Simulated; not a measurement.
Cartesian coordinates (Å):
```xyz
10

C     -1.6364     0.0447    -0.1136
Si     0.0858    -0.2379     0.5686
C      1.5438    -0.5202    -0.4888
C      1.5415     0.7179     0.0294
H     -1.5835     0.4658    -1.1268
H     -2.1990    -0.8998    -0.1560
H     -2.1999     0.7404     0.5257
H      0.0436    -0.8148     1.9466
H      2.2045    -1.0825    -1.1511
H      2.1996     1.5864    -0.0341
```
Charge 0, spin multiplicity 1.

Computed with frozen-core CCSD(T)/cc-pVTZ // PBE-D3(BJ)/def2-TZVP.

HF energy: -406.01673 Ha
MP2 correlation energy: -0.61230 Ha

Estimate the CCSD correlation energy, the (T) correction, the total energy and the T1 diagnostic.


CCSD correlation energy: -0.65098 Ha
(T) correction: -0.03031 Ha
CCSD(T) total energy: -406.69803 Ha
T1 diagnostic: 0.012
